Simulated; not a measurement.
Computed with an electronic-structure code on PBE0-D4/def2-TZVP structures; ΔE is electronic, products minus reactants. CBS: MP2 limit from def2 TZ/QZ plus the TZ coupled-cluster correction, frozen cores. This one scheme is used for every species. DFT in def2-TZVPP. B3LYP here is the variant with VWN-RPA as its local correlation; programs differ in this. Each species was taken in one conformer, which may not be the lowest.

`C[Si](F)([SiH3])S` + H₂ → `F[SiH]([SiH3])S` + CH₄  (hydrogenolysis of the Si–C bond)

Task: Is it downhill or uphill in electronic energy at CCSD(T)/CBS, and by how much? (Best estimate.)

Result: Computed: Downhill: ΔE = -3.6 kcal/mol.

Task: What do these levels give: B3LYP-D4, ωB97X-V, PBE, r2SCAN, B3LYP, HF/def2-QZVPP? (Estimate.)

Result: The calculation gave: B3LYP-D4 -4.1, ωB97X-V -4.0, PBE -4.6, r2SCAN -3.5, B3LYP -6.8, HF/def2-QZVPP -9.6 kcal/mol.

Largest T1 diagnostic among the species: 0.013.

In def2-TZVPP, CCSD(T) changes the Hartree–Fock value by +5.5 kcal/mol (the triples alone add +1.0 kcal/mol) and MP2 changes it by +6.8 kcal/mol. The D4 term adds +2.7 kcal/mol with B3LYP and +1.5 kcal/mol with PBE0; it sums over pairs of atoms, weighted by their polarisabilities, and B3LYP, whose exchange is more repulsive, gets the larger term.

Wall times of runs on species here (2 to 12 atoms): PBE0-D4/def2-TZVP vibrational analysis (3 runs), 0.15 s to 2.1 min each on 2 threads; CCSD(T)/def2-TZVPP single point (4 runs), 0.1 s to 3.6 min each on 2 to 4 threads. They ran on Arm Neoverse V2 or Intel Xeon at 2.8 GHz (where recorded). Some hosts were shared, and the program was a development build.
